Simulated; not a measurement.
All-electron atom: Bh2+ in [Rn] 5f14 6d4 7d1 (not the ground configuration).

Method: non-relativistic Kohn-Sham, RPBE, spin-polarised, spherical densities, point nucleus; open shells are filled with parallel spins first (spin-orbit coupling, left out, can overturn this in heavy ions); relativity is left out, which matters for an element this heavy; computed with a radial shooting solver on a logarithmic mesh with Libxc functionals.

Energy parts (hartree):
part                       energy
total                 -36738.5588
kinetic                36732.3010
electron-nucleus      -87062.0074
Hartree                14149.2025
exchange-correlation    -558.0549

Orbitals (lengths in bohr, moments of r in powers of bohr; <r^-3> diverges for s and p1/2):
orbital  occ.  eigenvalue (hartree)       <r^4>      <r>  <r^-3>
1s down     1             -5052.809   1.782e-07  0.01412       -
1s up       1             -5052.809   1.782e-07  0.01412       -
2s up       1             -904.3003  0.00002720  0.05876       -
2s down     1             -904.2948  0.00002720  0.05876       -
2p up       3             -879.3296  0.00001671  0.04946   45090
2p down     3             -879.3254  0.00001671  0.04946   45090
3s up       1             -240.1350   0.0008346   0.1446       -
3s down     1             -240.1331   0.0008346   0.1446       -
3p up       3             -227.5080   0.0007129   0.1366   10540
3p down     3             -227.5063   0.0007129   0.1366   10540
3d up       5             -203.9234   0.0004406   0.1177    1951
3d down     5             -203.9202   0.0004406   0.1177    1951
4s up       1             -66.22789     0.01445   0.3005       -
4s down     1             -66.22501     0.01445   0.3005       -
4p up       3             -60.08646     0.01439   0.2977    2930
4p down     3             -60.08327     0.01439   0.2977    2930
4d up       5             -48.55857     0.01383   0.2894   508.2
4d down     5             -48.55453     0.01383   0.2894   508.2
4f up       7             -32.34667     0.01158   0.2686   141.7
4f down     7             -32.34285     0.01158   0.2686   141.7
5s up       1             -15.88079      0.2170   0.5954       -
5s down     1             -15.87378      0.2169   0.5955       -
5p up       3             -13.26592      0.2483   0.6121   791.1
5p down     3             -13.25912      0.2481   0.6121   790.7
5d up       5              -8.55339      0.3455   0.6541   120.5
5d down     5              -8.54617      0.3441   0.6538   120.5
6s up       1              -2.99623       5.001    1.299       -
6s down     1              -2.91925       4.849    1.288       -
5f up       7              -2.69206      0.9240   0.7890   23.12
5f down     7              -2.67642      0.8898   0.7845   23.29
6p up       3              -2.20548       7.471    1.425   132.5
6p down     3              -2.11530       7.308    1.413   137.2
6d up       4              -1.01376       24.14    1.853   12.51
6d down     0              -0.90951       25.82    1.873   12.58
7d up       1              -0.32539        1180    5.113   1.447

The highest occupied level is 7d up at -8.854 eV. The configuration is held as typed, so some empty levels lie below it. The electron density at the nucleus is 8.887e+05 e/bohr^3. Summed over all electrons, <r^2> = 83.40 bohr^2, which gives a Langevin (diamagnetic) susceptibility term of -66.1 x 10^-6 cm^3/mol. Spin moment in Bohr magnetons: 5.

Cost: the calculation behind this took 0.34 s (wall time) on one thread (processor not recorded).
